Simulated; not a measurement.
Total energies of Cu(IH)(SeMe) (C4H7CuN2Se) from the program at PBE0-D4/def2-TZVP, gas phase (1 Eh = 27.2114 eV = 2625.5 kJ/mol). The reference geometry is relaxed at PBE0-D4/def2-SVP.

| state | geometry | energy (Eh) |
| --- | --- | --- |
| charge 0 singlet | reference | -4307.53881 |
| charge 1 doublet | reference | -4307.29959 |
| charge 0 triplet | relaxed at PBE0-D4/def2-SVP | -4307.45845 |
| free Cu atom (doublet) | – | -1640.24417 |
| free C atom (triplet) | – | -37.80537 |
| free N atom (quartet) | – | -54.54382 |
| free H atom (doublet) | – | -0.50104 |
| free Se atom (triplet) | – | -2401.20505 |

Problem. Work out the vertical ionisation energy to the doublet.

Solution. E(charge 1 doublet) − E(charge 0 singlet) = -4307.29959 − (-4307.53881) = 0.23922 Eh = 6.51 eV. For comparison, −ε of the highest occupied level is 4.58 eV at this level, 1.93 eV less.

Problem. Which of the charge 0 states is lowest, and how far above it are the others?

Solution. The singlet. triplet: -4307.45845 − (-4307.53881) = 0.08036 Eh = 211.0 kJ/mol. The triplet differs in its bonds from the reference.

Problem. What is the binding energy per atom against free atoms?

Solution. Atoms: 1 × (-1640.24417) + 4 × (-37.80537) + 2 × (-54.54382) + 7 × (-0.50104) + 1 × (-2401.20505) = -4305.26562 Eh. Binding: -4305.26562 − (-4307.53881) = 2.27319 Eh = 61.86 eV, or 4.12 eV for each of 15 atoms (no zero-point energy, no counterpoise term).

Cost: 3 timed runs behind this (PBE0-D4/def2-TZVP single point; inputs of 15 atoms) needed 23 to 39 s of wall time each, on 4 threads of Arm Neoverse V1. Launch command: `dft run in.yaml --threads 4 --pin off --events-out ev --progress --plain --max-ram 4787MiB`. The hosts were shared, so the times are rough. The program was a development build.
